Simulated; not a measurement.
Reactions of `CO[SiH2]N[SiH2]Cl`.

Isolated molecules relaxed with PBE0-D4/def2-TZVP; ΔE leaves out vibrations. CBS: MP2 limit from def2 TZ/QZ plus the TZ coupled-cluster correction, frozen cores. This one scheme is used for every species. Functionals use def2-TZVPP. B3LYP here is the variant with VWN-RPA as its local correlation; programs differ in this. Elements past krypton have def2 core potentials. For Ge, Se, Sn outer-core shells are correlated without core-valence functions, which leaves a few kJ/mol of doubt a bond. Scalar relativity is left out up to krypton. One conformer a species, not always the lowest.

```tsv
reaction	ωB97M-V (kJ/mol)	B3LYP-D4 (kJ/mol)	CCSD/CBS(def2) (kJ/mol)	CCSD(T)/CBS(def2) (kJ/mol)
`CO[SiH2]N[SiH2]Cl` + `[NH2][SnH]([OH])[Cl]` → `N[SiH2]N[SiH2]Cl` + `C[O][SnH]([OH])[Cl]`	29	28	27	26
`CO[SiH2]N[SiH2]Cl` + `C[SiH2][O][GeH3]` → `C[SiH2][O][GeH2][CH3]` + `O[SiH2]N[SiH2]Cl`	-89	-82	-94	-95
`CO[SiH2]N[SiH2]Cl` + `Cl[Si](Cl)(Cl)[SeH]` → `CO[SiH2][SeH]` + `Cl[SiH2]N[Si](Cl)(Cl)Cl`	-2	0	-2	-1
`CO[SiH2]N[SiH2]Cl` + `CN[SiH2]Cl` → `CN([SiH2]Cl)[SiH2]Cl` + `CO[SiH2]N`	7	8	7	6
`CO[SiH2]N[SiH2]Cl` + `O[SiH2]S[SiH](O)O` → `O[SiH](O)S[SiH2]Cl` + `CO[SiH2]N[SiH2]O`	12	13	11	12
```

Largest T1 diagnostic: 0.013, for `C[O][SnH]([OH])[Cl]`.

Wall-clock times of runs on species here: PBE0-D4/def2-TZVP vibrational analysis (6 runs), 99 s to 2.5 min each. They ran on 2 to 4 threads of various Arm Neoverse and Intel Xeon processors (where recorded), plus one NVIDIA H100 GPU for one of the runs. Some shared hosts and GPUs; development build.
